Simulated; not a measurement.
All-electron atom: In V in [Kr] 4d9.

Calculated with a radial shooting solver on a logarithmic mesh with Libxc functionals: scalar-relativistic Kohn-Sham, exchange-only r2SCAN, spin-polarised, spherical densities, finite nucleus; open shells are filled with parallel spins first (spin-orbit coupling, left out, can overturn this in heavy ions); meta-GGA in the generalised Kohn-Sham scheme; Fermi nuclear charge, rms radius 4.6156 fm.

Energy parts (hartree):
| part | energy |
|---|---|
| total | -5875.85452 |
| kinetic | 6126.95190 |
| electron-nucleus | -14131.83346 |
| Hartree | 2285.19263 |
| exchange | -156.16559 |

Orbitals (lengths in bohr, moments of r in powers of bohr; <r^-3> diverges for s and p1/2):
[
 {"orbital": "1s up", "occ.": "1", "eigenvalue (hartree)": "-1023.678", "<r^-3>": "-"},
 {"orbital": "1s down", "occ.": "1", "eigenvalue (hartree)": "-1023.679", "<r^-3>": "-"},
 {"orbital": "2s up", "occ.": "1", "eigenvalue (hartree)": "-155.3646", "<r^-3>": "-"},
 {"orbital": "2s down", "occ.": "1", "eigenvalue (hartree)": "-155.3507", "<r^-3>": "-"},
 {"orbital": "2p up", "occ.": "3", "eigenvalue (hartree)": "-139.5145", "<r^-3>": "4375"},
 {"orbital": "2p down", "occ.": "3", "eigenvalue (hartree)": "-139.5042", "<r^-3>": "4375"},
 {"orbital": "3s up", "occ.": "1", "eigenvalue (hartree)": "-31.14904", "<r^-3>": "-"},
 {"orbital": "3s down", "occ.": "1", "eigenvalue (hartree)": "-31.14546", "<r^-3>": "-"},
 {"orbital": "3p up", "occ.": "3", "eigenvalue (hartree)": "-25.91386", "<r^-3>": "804.7"},
 {"orbital": "3p down", "occ.": "3", "eigenvalue (hartree)": "-25.90869", "<r^-3>": "804.4"},
 {"orbital": "3d up", "occ.": "5", "eigenvalue (hartree)": "-17.80558", "<r^-3>": "109.9"},
 {"orbital": "3d down", "occ.": "5", "eigenvalue (hartree)": "-17.79485", "<r^-3>": "109.9"},
 {"orbital": "4s up", "occ.": "1", "eigenvalue (hartree)": "-6.28203", "<r^-3>": "-"},
 {"orbital": "4s down", "occ.": "1", "eigenvalue (hartree)": "-6.23408", "<r^-3>": "-"},
 {"orbital": "4p up", "occ.": "3", "eigenvalue (hartree)": "-4.70200", "<r^-3>": "139.9"},
 {"orbital": "4p down", "occ.": "3", "eigenvalue (hartree)": "-4.65317", "<r^-3>": "140.1"},
 {"orbital": "4d up", "occ.": "5", "eigenvalue (hartree)": "-2.38494", "<r^-3>": "13.56"},
 {"orbital": "4d down", "occ.": "4", "eigenvalue (hartree)": "-2.33784", "<r^-3>": "13.51"}
]

The highest occupied level is 4d down at -63.616 eV. Summed over all electrons, <r^2> = 22.76 bohr^2, which gives a Langevin (diamagnetic) susceptibility term of -18 x 10^-6 cm^3/mol.

Timing: the run behind this took 0.16 s on one thread (processor not recorded).
